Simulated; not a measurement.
Minus the highest occupied eigenvalue as an estimate of the ionisation energy, Ra40+ to Ra59+. The LB94 potential has the -1/r tail that LDA and GGA lack but no energy functional. Calculated with a radial shooting solver on a logarithmic mesh with Libxc functionals: scalar-relativistic Kohn-Sham, LB94 model potential, spin-polarised, spherical densities, finite nucleus; open shells are filled with parallel spins first (spin-orbit coupling, left out, can overturn this in heavy ions); Fermi nuclear charge, rms radius 5.7211 fm.

species,configuration,HOMO,-e(HOMO) (eV),<r> (bohr),"IE, NIST (eV)",kind
Ra40+,[Kr] 4d10 4f2,4f up,1790.6,0.323,1820,theory
Ra41+,[Kr] 4d10 4f1,4f up,1860.4,0.320,1880,theory
Ra42+,[Kr] 4d10,4d,2223.4,0.342,2208,theory
Ra43+,[Kr] 4d9,4d down,2289.7,0.339,2271,theory
Ra44+,[Kr] 4d8,4d down,2356.7,0.337,2338,theory
Ra45+,[Kr] 4d7,4d down,2424.3,0.335,2409,theory
Ra46+,[Kr] 4d6,4d down,2492.5,0.333,2477,theory
Ra47+,[Kr] 4d5,4d up,2570.8,0.331,2544,theory
Ra48+,[Kr] 4d4,4d up,2640.4,0.329,2662,theory
Ra49+,[Kr] 4d3,4d up,2710.5,0.327,2731,theory
Ra50+,[Kr] 4d2,4d up,2781.3,0.325,2806,theory
Ra51+,[Kr] 4d1,4d up,2852.6,0.323,2876,theory
Ra52+,[Kr],4p,3226.6,0.324,3155,theory
Ra53+,[Ar] 3d10 4s2 4p5,4p down,3298.2,0.323,3224,theory
Ra54+,[Ar] 3d10 4s2 4p4,4p down,3370.5,0.321,3298,theory
Ra55+,[Ar] 3d10 4s2 4p3,4p up,3449.4,0.320,3368,theory
Ra56+,[Ar] 3d10 4s2 4p2,4p up,3522.5,0.318,3682,theory
Ra57+,[Ar] 3d10 4s2 4p1,4p up,3596.1,0.317,3762,theory
Ra58+,[Ar] 3d10 4s2,4s,3995.6,0.304,3959,theory
Ra59+,[Ar] 3d10 4s1,4s up,4074.8,0.303,4040,semi-emp.

Reference values: NIST Atomic Spectra Database (exp. = measured, semi-emp. = semi-empirical, theory = theoretical value adopted there). Open shells are spherical and high-spin; term and fine-structure splittings are not resolved. Spin-orbit splitting is averaged out at the scalar-relativistic level.

Timing: 20 timed runs behind this took 0.24 to 0.35 s of wall time each (median 0.29 s), on one thread (processor not recorded).
